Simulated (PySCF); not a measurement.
Start geometry of Pt(allyl)Br(PH3), `[PH3]->[Pt+]12([Br])<-[CH2]=[CH]->1[CH2-]->2` from GFN2-xTB (Å):
```
atom  x, y, z in Å
Pt1    0.3644   -0.0701   -0.3699
C2     1.6571    0.2756    1.1998
C3     0.5373   -0.5058    1.6337
C4    -0.6107    0.0104    1.4906
H5     1.6293    1.3522    1.3069
H6     2.6629   -0.1124    1.2289
H7     0.7828   -1.5531    1.9092
H8    -0.8473    1.0807    1.6519
H9    -1.5513   -0.6186    1.8158
Br10   1.8444    0.3454   -2.1664
P11   -1.2970   -0.0872   -1.9724
H12   -0.9993   -0.9042   -3.0557
H13   -1.5195    1.1081   -2.7727
H14   -2.6726   -0.3650   -1.8564
```

Question: What comes out of this run: PBE0-D3(BJ)/def2-SVP geometry optimisation, gas phase, def2 core potentials past Kr (PySCF)?

Answer: 
```
atom  x, y, z in Å
Pt1    0.288    0.070   -0.404
C2     1.817    0.261    1.106
C3     0.742   -0.529    1.580
C4    -0.572    0.019    1.549
H5     1.840    1.341    1.293
H6     2.787   -0.209    0.930
H7     0.880   -1.608    1.707
H8    -0.729    1.070    1.820
H9    -1.415   -0.644    1.764
Br10   1.653    0.470   -2.439
P11   -1.466   -0.053   -1.867
H12   -1.290   -0.940   -2.955
H13   -1.777    1.133   -2.576
H14   -2.777   -0.424   -1.464
```

The energy falls by 25.1 kcal/mol over 11 energy and gradient evaluations, the largest force component goes from 0.2153 to 4.4e-04 Eh/bohr, and the atoms move by 0.116 Å rms after alignment. The bond that changes most is C3–C4 (ends: carbon bonded to 2 C, Pt and H; carbon bonded to C, Pt and 2 H), which lengthens by 0.157 Å. Bonds longer at the end by more than 0.005 Å: 9 of 15; shorter: 6. Among the angles that change most is C4–C3–H7, from 127.8° to 119.8°. Among the dihedrals that turn most is P11–Pt1–C3–H7, from 89° to 72°. Rotational constants go from 1813, 1000, 664.5 to 1791, 925.7, 628.2 MHz. The orientation of the end geometry is arbitrary; only internal coordinates are fixed.

The run used 164 basis functions and 87 SCF cycles in all. Time: 3.5 min; peak memory 0.68 GiB. Hardware: one thread, Arm Neoverse V1 (aarch64), on a shared host.

PBE0-D3(BJ)/def2-SVP frequencies: not computed here.
